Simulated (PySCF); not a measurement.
PySCF job for 1-fluoro-1-methoxyethene (C₃H₅FO), SMILES C=C(F)OC, PBE/def2-TZVP. The structure is a stationary point at r2SCAN-D4/def2-SVP. A frequency run showed that this geometry is not a minimum. Other conformers were not sampled.

```python
import numpy as np
from pyscf import gto, scf, dft, lo
from pyscf.data import radii
from pyscf.prop.polarizability import rks as pol

mol = gto.M(
    atom='''
    C    -0.52947933   -1.80423111    0.00000000
    C    -0.03994672   -0.56111190    0.00000000
    F     1.28058278   -0.32614803    0.00000000
    O    -0.77281057    0.55482672   -0.00000000
    C    -0.10393010    1.81005639   -0.00000000
    H    -1.60775990   -1.95519639    0.00000000
    H     0.15563057   -2.65000803    0.00000000
    H    -0.89709732    2.56705756   -0.00000000
    H     0.52330155    1.93329255    0.89717351
    H     0.52330155    1.93329255   -0.89717351
    ''',
    basis='def2-TZVP',
    charge=0,
    spin=0,
    symmetry=True,
    max_memory=1600,
    verbose=4,
)
mf = dft.RKS(mol, xc='pbe').density_fit(auxbasis='def2-universal-jkfit')
mf.grids.level = 3
mf.conv_tol = 1e-10
mf.max_cycle = 100
mf.kernel()
mf.analyze()

# [left out here: the lines that compute and print the populations, bond orders, multipoles, ESP charges and polarizability]
```

It prints:

```
PySCF version 2.14.0

[INPUT] verbose = 4
[INPUT] num. atoms = 10
[INPUT] num. electrons = 40
[INPUT] charge = 0
[INPUT] spin (= nelec alpha-beta = 2S) = 0
[INPUT] symmetry True subgroup None
[INPUT] Mole.unit = angstrom
[INPUT] Symbol           X                Y                Z      unit          X                Y                Z       unit  Magmom
[INPUT]  1 C     -0.529479330000  -1.804231110000   0.000000000000 AA   -1.000570922318  -3.409502663320   0.000000000000 Bohr   0.0
[INPUT]  2 C     -0.039946720000  -0.561111900000   0.000000000000 AA   -0.075488360375  -1.060347816234   0.000000000000 Bohr   0.0
[INPUT]  3 F      1.280582780000  -0.326148030000   0.000000000000 AA    2.419950734034  -0.616330452766   0.000000000000 Bohr   0.0
[INPUT]  4 O     -0.772810570000   0.554826720000   0.000000000000 AA   -1.460400323469   1.048470547391   0.000000000000 Bohr   0.0
[INPUT]  5 C     -0.103930100000   1.810056390000   0.000000000000 AA   -0.196399425099   3.420510847119   0.000000000000 Bohr   0.0
[INPUT]  6 H     -1.607759900000  -1.955196390000   0.000000000000 AA   -3.038225885058  -3.694785696838   0.000000000000 Bohr   0.0
[INPUT]  7 H      0.155630570000  -2.650008030000   0.000000000000 AA    0.294099153910  -5.007789404598   0.000000000000 Bohr   0.0
[INPUT]  8 H     -0.897097320000   2.567057560000   0.000000000000 AA   -1.695268241881   4.851035734394   0.000000000000 Bohr   0.0
[INPUT]  9 H      0.523301550000   1.933292550000   0.897173510000 AA    0.988896610060   3.653393438162   1.695412220115 Bohr   0.0
[INPUT] 10 H      0.523301550000   1.933292550000  -0.897173510000 AA    0.988896610060   3.653393438162  -1.695412220115 Bohr   0.0

nuclear repulsion = 180.770377189555
point group symmetry = Cs
symmetry origin: [4.72431516e-10 4.72431649e-10 0.00000000e+00]
symmetry axis x: [1.00000000e+00 1.62436286e-09 3.01335315e-19]
symmetry axis y: [ 1.62436286e-09 -1.00000000e+00 -1.18000879e-18]
[...]
MO #136 (A" #45), energy= 3.43300256369715 occ= 0
MO #137 (A' #92), energy= 3.44237903298319 occ= 0
MO #138 (A' #93), energy= 3.50157193897381 occ= 0
MO #139 (A" #46), energy= 3.56693368262968 occ= 0
MO #140 (A' #94), energy= 3.64589400881408 occ= 0
MO #141 (A' #95), energy= 3.73669993289074 occ= 0
MO #142 (A' #96), energy= 3.7701181954147 occ= 0
MO #143 (A" #47), energy= 3.79412828960558 occ= 0
MO #144 (A' #97), energy= 3.86018140616566 occ= 0
MO #145 (A' #98), energy= 3.98955407663555 occ= 0
MO #146 (A" #48), energy= 4.05298762957826 occ= 0
MO #147 (A' #99), energy= 4.14445672761748 occ= 0
MO #148 (A' #100), energy= 4.18063942450891 occ= 0
MO #149 (A" #49), energy= 4.19241400858735 occ= 0
MO #150 (A' #101), energy= 4.25118245164715 occ= 0
MO #151 (A' #102), energy= 4.41899855293336 occ= 0
MO #152 (A' #103), energy= 4.45192775525744 occ= 0
MO #153 (A' #104), energy= 4.51170742001372 occ= 0
MO #154 (A' #105), energy= 4.65330368218198 occ= 0
MO #155 (A' #106), energy= 4.71282706660403 occ= 0
MO #156 (A' #107), energy= 5.17983576414571 occ= 0
MO #157 (A" #50), energy= 5.2147693103677 occ= 0
MO #158 (A' #108), energy= 5.31233442091058 occ= 0
MO #159 (A" #51), energy= 5.60536899116014 occ= 0
MO #160 (A' #109), energy= 5.73201861173483 occ= 0
MO #161 (A" #52), energy= 5.74005382867036 occ= 0
MO #162 (A' #110), energy= 6.1014697297487 occ= 0
MO #163 (A' #111), energy= 6.1708610143653 occ= 0
MO #164 (A" #53), energy= 6.45698153601835 occ= 0
MO #165 (A' #112), energy= 6.52642440357165 occ= 0
MO #166 (A" #54), energy= 6.6738425045351 occ= 0
MO #167 (A' #113), energy= 6.72053926408555 occ= 0
MO #168 (A" #55), energy= 6.7337839120858 occ= 0
MO #169 (A' #114), energy= 6.82830757734824 occ= 0
MO #170 (A" #56), energy= 6.84977285959669 occ= 0
MO #171 (A' #115), energy= 6.98267262638706 occ= 0
MO #172 (A" #57), energy= 7.08668632281099 occ= 0
MO #173 (A' #116), energy= 7.18680903684171 occ= 0
MO #174 (A' #117), energy= 7.24382545960144 occ= 0
MO #175 (A' #118), energy= 7.47752863646889 occ= 0
MO #176 (A" #58), energy= 8.1689896898336 occ= 0
MO #177 (A' #119), energy= 8.29771366769323 occ= 0
MO #178 (A" #59), energy= 8.58035775263885 occ= 0
MO #179 (A' #120), energy= 8.76833589542364 occ= 0
MO #180 (A' #121), energy= 8.81540669502331 occ= 0
MO #181 (A' #122), energy= 21.9456055571663 occ= 0
MO #182 (A' #123), energy= 22.0648800440354 occ= 0
MO #183 (A' #124), energy= 22.7391374331362 occ= 0
MO #184 (A' #125), energy= 43.6609351439479 occ= 0
MO #185 (A' #126), energy= 56.7592116767462 occ= 0
 ** Mulliken pop on meta-lowdin orthogonal AOs  **
 ** Mulliken pop  **
pop of  0 C 1s            1.99985
pop of  0 C 2s            1.01350
pop of  0 C 3s            0.00417
pop of  0 C 4s            0.00082
pop of  0 C 5s            0.00008
pop of  0 C 2px           1.11781
pop of  0 C 2py           1.05080
pop of  0 C 2pz           1.19780
pop of  0 C 3px           0.00539
pop of  0 C 3py           0.00657
pop of  0 C 3pz           0.00847
pop of  0 C 4px           0.00048
pop of  0 C 4py           0.00124
pop of  0 C 4pz           0.00056
pop of  0 C 3dxy          0.00166
pop of  0 C 3dyz          0.00044
pop of  0 C 3dz^2         0.00226
pop of  0 C 3dxz          0.00023
pop of  0 C 3dx2-y2       0.00184
pop of  0 C 4dxy          0.00038
pop of  0 C 4dyz          0.00020
pop of  0 C 4dz^2         0.00008
pop of  0 C 4dxz          0.00007
pop of  0 C 4dx2-y2       0.00034
pop of  0 C 4f-3          0.00031
pop of  0 C 4f-2          0.00005
pop of  0 C 4f-1          0.00047
pop of  0 C 4f+0          0.00041
pop of  0 C 4f+1          0.00057
pop of  0 C 4f+2          0.00004
pop of  0 C 4f+3          0.00097
pop of  1 C 1s            1.99986
pop of  1 C 2s            0.87575
pop of  1 C 3s            0.00815
pop of  1 C 4s            0.00083
pop of  1 C 5s            0.00021
pop of  1 C 2px           0.67376
pop of  1 C 2py           0.92600
pop of  1 C 2pz           1.03025
pop of  1 C 3px           0.01435
pop of  1 C 3py           0.00744
pop of  1 C 3pz           0.00165
pop of  1 C 4px           0.00066
pop of  1 C 4py           0.00136
pop of  1 C 4pz           0.00024
pop of  1 C 3dxy          0.00317
pop of  1 C 3dyz          0.00451
pop of  1 C 3dz^2         0.00173
pop of  1 C 3dxz          0.00369
pop of  1 C 3dx2-y2       0.00244
pop of  1 C 4dxy          0.00066
pop of  1 C 4dyz          0.00002
pop of  1 C 4dz^2         0.00006
pop of  1 C 4dxz          0.00003
pop of  1 C 4dx2-y2       0.00083
pop of  1 C 4f-3          0.00048
pop of  1 C 4f-2          0.00005
pop of  1 C 4f-1          0.00103
pop of  1 C 4f+0          0.00066
pop of  1 C 4f+1          0.00055
pop of  1 C 4f+2          0.00013
pop of  1 C 4f+3          0.00092
pop of  2 F 1s            1.99995
pop of  2 F 2s            1.83273
pop of  2 F 3s            0.00444
pop of  2 F 4s            0.00057
pop of  2 F 5s            0.00003
pop of  2 F 2px           1.55529
pop of  2 F 2py           1.93197
pop of  2 F 2pz           1.90712
pop of  2 F 3px           0.00141
pop of  2 F 3py           0.00334
pop of  2 F 3pz           0.00169
pop of  2 F 4px           0.00013
pop of  2 F 4py           0.00012
pop of  2 F 4pz           0.00013
pop of  2 F 3dxy          0.00154
pop of  2 F 3dyz          0.00009
pop of  2 F 3dz^2         0.00112
pop of  2 F 3dxz          0.00143
pop of  2 F 3dx2-y2       0.00290
pop of  2 F 4dxy          0.00016
pop of  2 F 4dyz          0.00002
pop of  2 F 4dz^2         0.00015
pop of  2 F 4dxz          0.00011
pop of  2 F 4dx2-y2       0.00033
pop of  2 F 4f-3          0.00008
pop of  2 F 4f-2          0.00001
pop of  2 F 4f-1          0.00001
pop of  2 F 4f+0          0.00003
pop of  2 F 4f+1          0.00008
pop of  2 F 4f+2          0.00004
pop of  2 F 4f+3          0.00012
pop of  3 O 1s            1.99993
pop of  3 O 2s            1.57977
pop of  3 O 3s            0.00478
pop of  3 O 4s            0.00059
pop of  3 O 5s            0.00003
pop of  3 O 2px           1.65777
pop of  3 O 2py           1.22891
pop of  3 O 2pz           1.79684
pop of  3 O 3px           0.00353
pop of  3 O 3py           0.00594
pop of  3 O 3pz           0.00401
pop of  3 O 4px           0.00025
pop of  3 O 4py           0.00018
pop of  3 O 4pz           0.00032
pop of  3 O 3dxy          0.00383
pop of  3 O 3dyz          0.00037
pop of  3 O 3dz^2         0.00267
pop of  3 O 3dxz          0.00211
pop of  3 O 3dx2-y2       0.00139
pop of  3 O 4dxy          0.00018
pop of  3 O 4dyz          0.00005
pop of  3 O 4dz^2         0.00027
pop of  3 O 4dxz          0.00012
pop of  3 O 4dx2-y2       0.00010
pop of  3 O 4f-3          0.00010
pop of  3 O 4f-2          0.00001
pop of  3 O 4f-1          0.00022
pop of  3 O 4f+0          0.00017
pop of  3 O 4f+1          0.00013
pop of  3 O 4f+2          0.00006
pop of  3 O 4f+3          0.00043
pop of  4 C 1s            1.99985
pop of  4 C 2s            1.02889
pop of  4 C 3s            0.00384
pop of  4 C 4s            0.00112
pop of  4 C 5s            0.00007
pop of  4 C 2px           1.08101
pop of  4 C 2py           0.84447
pop of  4 C 2pz           1.15570
pop of  4 C 3px           0.00519
pop of  4 C 3py           0.00619
pop of  4 C 3pz           0.00357
pop of  4 C 4px           0.00027
pop of  4 C 4py           0.00050
pop of  4 C 4pz           0.00031
pop of  4 C 3dxy          0.00211
pop of  4 C 3dyz          0.00263
pop of  4 C 3dz^2         0.00152
pop of  4 C 3dxz          0.00172
pop of  4 C 3dx2-y2       0.00165
pop of  4 C 4dxy          0.00040
pop of  4 C 4dyz          0.00008
pop of  4 C 4dz^2         0.00010
pop of  4 C 4dxz          0.00014
pop of  4 C 4dx2-y2       0.00016
pop of  4 C 4f-3          0.00026
pop of  4 C 4f-2          0.00005
pop of  4 C 4f-1          0.00012
pop of  4 C 4f+0          0.00002
pop of  4 C 4f+1          0.00135
pop of  4 C 4f+2          0.00001
pop of  4 C 4f+3          0.00047
pop of  5 H 1s            0.84789
pop of  5 H 2s            0.00506
pop of  5 H 3s            0.00268
pop of  5 H 2px           0.00067
pop of  5 H 2py           0.00006
pop of  5 H 2pz           0.00038
pop of  6 H 1s            0.84886
pop of  6 H 2s            0.00506
pop of  6 H 3s            0.00268
pop of  6 H 2px           0.00028
pop of  6 H 2py           0.00045
pop of  6 H 2pz           0.00041
pop of  7 H 1s            0.85246
pop of  7 H 2s            0.00524
pop of  7 H 3s            0.00286
pop of  7 H 2px           0.00041
pop of  7 H 2py           0.00040
pop of  7 H 2pz           0.00005
pop of  8 H 1s            0.87065
pop of  8 H 2s            0.00486
pop of  8 H 3s            0.00288
pop of  8 H 2px           0.00031
pop of  8 H 2py           0.00019
pop of  8 H 2pz           0.00053
pop of  9 H 1s            0.87065
pop of  9 H 2s            0.00486
pop of  9 H 3s            0.00288
pop of  9 H 2px           0.00031
pop of  9 H 2py           0.00019
pop of  9 H 2pz           0.00053
 [note: PySCF takes these on meta-Lowdin orbitals]
 ** Mulliken atomic charges  **
charge of    0C =     -0.41784
charge of    1C =      0.43853
charge of    2F =     -0.24713
charge of    3O =     -0.29507
charge of    4C =     -0.14378
charge of    5H =      0.14326
charge of    6H =      0.14227
charge of    7H =      0.13857
charge of    8H =      0.12059
charge of    9H =      0.12059
Dipole moment(X, Y, Z, Debye):  0.08378,  1.55542, -0.00000
Mulliken charges [-0.3796  0.3141 -0.164  -0.2011 -0.2308  0.125   0.1327  0.1391  0.1323
  0.1323] spin [0. 0. 0. 0. 0. 0. 0. 0. 0. 0.]
lowdin charges [-0.268  -0.49    0.2135  0.2666 -0.335   0.1347  0.1336  0.1193  0.1127
  0.1127] spin [0. 0. 0. 0. 0. 0. 0. 0. 0. 0.]
meta_lowdin charges [-0.4178  0.4385 -0.2471 -0.2951 -0.1438  0.1433  0.1423  0.1386  0.1206
  0.1206] spin [0. 0. 0. 0. 0. 0. 0. 0. 0. 0.]
IAO charges [-0.4736  0.4495 -0.2562 -0.3041 -0.2269  0.1724  0.1713  0.1691  0.1492
  0.1492] spin [0. 0. 0. 0. 0. 0. 0. 0. 0. 0.]
bond order C1-C2: Mayer 1.822, Wiberg (Lowdin) 2.083
bond order C1-F3: Mayer 0.029, Wiberg (Lowdin) 0.180
bond order C2-F3: Mayer 1.058, Wiberg (Lowdin) 1.723
bond order C1-O4: Mayer 0.054, Wiberg (Lowdin) 0.218
bond order C2-O4: Mayer 1.203, Wiberg (Lowdin) 1.675
bond order C2-C5: Mayer 0.020, Wiberg (Lowdin) 0.202
bond order O4-C5: Mayer 0.941, Wiberg (Lowdin) 1.431
bond order C1-H6: Mayer 0.944, Wiberg (Lowdin) 0.880
bond order C2-H6: Mayer 0.019, Wiberg (Lowdin) 0.131
bond order C1-H7: Mayer 0.948, Wiberg (Lowdin) 0.882
bond order C2-H7: Mayer 0.016, Wiberg (Lowdin) 0.130
bond order C5-H8: Mayer 0.962, Wiberg (Lowdin) 0.933
bond order C5-H9: Mayer 0.965, Wiberg (Lowdin) 0.935
bond order C5-H10: Mayer 0.965, Wiberg (Lowdin) 0.935
dipole / D [ 0.0838  1.5554 -0.    ] traceless quadrupole (Buckingham) / D A [[-2.7286  0.4277  0.    ]
 [ 0.4277  5.4227  0.    ]
 [ 0.      0.     -2.6941]]
ESP charges [-0.9328  0.6258 -0.1911 -0.2356 -0.2412  0.2842  0.2957  0.1436  0.1256
  0.1256]
Isotropic polarizability 44.5330672184
Polarizability anisotropy 26.275372055
```

Self-consistency was reached. The polarizabilities are in bohr³. The anisotropy that PySCF prints uses only the diagonal elements of the tensor; here the xy element is 4.46 bohr³, so the rotationally invariant anisotropy is somewhat larger.
